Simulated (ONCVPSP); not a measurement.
## What one change does to a pseudopotential (actinium, ONCV)

```
Element                 : actinium
Generator               : ONCVPSP 4.0.1
Type                    : optimised norm-conserving Vanderbilt (ONCV)
Functional              : PBE
Relativity              : scalar-relativistic
Frozen core             : [Xe] 4f14 5d10
Valence charge          : 11
Reference configuration : 6s2 6p6 6d1 7s1.5 7p0.5
Partial waves           : 6s+7s: rc 3.00 bohr, ncon 4, nbas 7, qcut 4.4 1/bohr, 2 projectors; 6p+7p: rc 2.80 bohr, ncon 4, nbas 9, qcut 5.6 1/bohr, 2 projectors; 6d: rc 4.00 bohr, ncon 3, nbas 8, qcut 4 1/bohr, 3 projectors, debl 2.4 Ha; f scattering state at 0.05 Ha: rc 3.60 bohr, ncon 3, nbas 8, qcut 3.5 1/bohr, 2 projectors, debl 0.4 Ha
Local potential         : polynomial inside 2.20 bohr (lpopt 4, dvloc0 -1 Ha)
Core correction         : Teter function, fcfact 2.5, rcfact 1.75
```

In the f channel the program set the typed energies aside and used -0.021, 0.379 Ha.

Change: local potential polynomial inside 2.20 bohr (lpopt 4, dvloc0 -2 Ha).

Cutoffs: the cutoffs (Ha) at which the residual kinetic energy of the hardest occupied pseudo-wave falls to 1 and 0.1 mHa per electron; they do not see the model core or the augmentation charge, which bear on the density cutoff. Errors are all-electron minus pseudo energies relative to the spin-unpolarised reference configuration.

Q: How do hardness, ghosts and transferability respond?

A: The potential gets neither clearly harder nor softer (8.4 Ha and 11 Ha → 8.4 Ha and 11 Ha); the lowest positive-energy flag moves from none to s at 59.5 eV; the errors of the 4 common tests hardly move; neither file shows a bound ghost.

| quantity | base | changed |
| --- | --- | --- |
| cutoff, loose | 8.4 Ha | 8.4 Ha |
| cutoff, tight | 11 Ha | 11 Ha |
| bound ghosts | none | none |
| GHOST(+) flags under 300 eV | none | s at 59.5 eV |
| error for 6s2 6p6 6d1 7s2 7p0, meV [ΔE -1.40 eV] | -1.0 | -1.0 |
| error for 6s2 6p6 6d1 7s1 7p0, meV [ΔE 4.86 eV] | -4.2 | -4.2 |
| error for 6s2 6p6 6d1 7s0 7p0, meV [ΔE 16.11 eV] | -44 | -44 |
| error for 6s2 6p6 6d1 7s1 7p1, meV [ΔE 1.44 eV] | -1.6 | -1.6 |
| s: phases at 3.04 bohr within 0.05 rad from the reference energy up to (Ha; the scan ends near 5) | 2.0 | 1.7 |
| p: phases at 2.85 bohr within 0.05 rad from the reference energy up to (Ha; the scan ends near 5) | 3.6 | 3.4 |
| d: phases at 4.06 bohr within 0.05 rad from the reference energy up to (Ha; the scan ends near 5) | 0.6 | 0.6 |
| f: phases at 3.66 bohr within 0.05 rad from the reference energy up to (Ha; the scan ends near 5) | 1.8 | 1.6 |
| rms error of d²Exc/dni dnj with the model core, mHa | 1.45 | 1.45 |

Cost: two timed runs behind this took 6.5 s of wall time each, on one thread (processor not recorded).
